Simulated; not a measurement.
Reaction (formal exchange of groups at a Zn–S bond): `C[S][Zn][F]` + CH₃NH₂ → `N[CH2][Zn][F]` + CH₃SH

Program: an electronic-structure code. Geometries: PBE0-D4/def2-TZVP. ΔE: electronic, gas phase. CCSD(T)/CBS adds triple-zeta CCSD(T) − MP2 to the extrapolated MP2 energy (def2 sets, frozen cores). This one scheme is used for every species. DFT in def2-TZVPP. B3LYP here is the variant with VWN-RPA as its local correlation; programs differ in this. Scalar relativity is left out up to krypton. Each species was taken in one conformer, which may not be the lowest.

| level | ΔE (kJ/mol) | difference from CCSD(T)/CBS |
| --- | --- | --- |
| PBE-D4 | 95.1 | -10.5 |
| r2SCAN-D4 | 102.1 | -3.5 |
| B3LYP-D4 | 99.8 | -5.8 |
| ωB97M-V | 99.0 | -6.6 |
| B2PLYP | 100.4 | -5.2 |
| r2SCAN | 102.1 | -3.5 |
| PBE0 | 101.6 | -4.0 |
| B3LYP | 99.2 | -6.4 |
| HF/def2-TZVPP | 121.9 | 16.3 |
| MP2/def2-TZVPP | 98.4 | -7.2 |
| HF/def2-QZVPP | 124.2 | 18.6 |
| MP2/def2-QZVPP | 103.5 | -2.1 |
| SCS-MP2/def2-QZVPP | 104.5 | -1.1 |
| HF/CBS(def2) | 124.5 | 18.9 |
| MP2/CBS(def2) | 105.9 | 0.3 |
| CCSD/CBS(def2) | 107.4 | 1.8 |
| CCSD(T)/CBS | 105.6 | 0 |

Largest T1 diagnostic among the species: 0.015.

In def2-TZVPP, CCSD(T) changes the Hartree–Fock value by −23.8 kJ/mol (the triples alone add −1.8 kJ/mol) and MP2 by −23.5 kJ/mol. From PBE to PBE0 (25 % exact exchange), in def2-TZVPP and without D4, ΔE moves by +6.9 kJ/mol.

Wall-clock times of runs on species here (6 to 8 atoms): PBE-D4/def2-TZVPP single point (4 runs), 0.4 to 2 s each; PBE0-D4/def2-TZVP vibrational analysis (3 runs), 7.5 to 71 s each. They ran on 2 to 4 threads of various Arm Neoverse and Intel Xeon processors (where recorded). Some hosts were shared with other jobs. The program was a development build.
